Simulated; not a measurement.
The numbers below are computed, except where a source is named.
Isoelectronic series with 68 electrons, all held in the configuration [Xe] 4f12 6s2, which need not be the ground one along the series. Level of theory: scalar-relativistic Kohn-Sham, BLYP, spin-unpolarised, spherical densities, finite nucleus; Fermi nuclear charge, rms radius of each element as measured or else 0.836 A^(1/3) + 0.57 fm (a radial shooting solver on a logarithmic mesh with Libxc functionals). Total energies (hartree) and mean radii <r> (bohr):

ion,E (hartree),4f,6s,5p
Er,-13085.8988,0.8343,3.998,1.500
Lu3+,-14559.4058,0.6586,2.647,1.296
W6+,-16129.0968,0.5677,2.115,1.138
Ir9+,-17796.8437,0.5051,1.794,1.018
Hg12+,-19565.1606,0.4577,1.571,0.9228
Bi15+,-21437.0280,0.4199,1.403,0.8453
Rn18+,-23415.5376,0.3887,1.270,0.7805
Ac21+,-25505.2609,0.3623,1.161,0.7254
U24+,-27709.3229,0.3396,1.070,0.6778
Am27+,-30033.8684,0.3199,0.9919,0.6361
Cf30+,-32484.8907,0.3024,0.9241,0.5993
Md33+,-35067.3753,0.2869,0.8645,0.5664
Rf36+,-37789.1539,0.2730,0.8114,0.5369
Bh39+,-40659.5080,0.2604,0.7638,0.5102
Ds42+,-43686.4989,0.2489,0.7206,0.4859

4f drops below 6s between Er and Lu3+. 4f drops below 5p between Lu3+ and W6+.

Cost: 15 timed runs behind this took 0.13 to 0.16 s of wall time each (median 0.13 s), on one thread (processor not recorded).
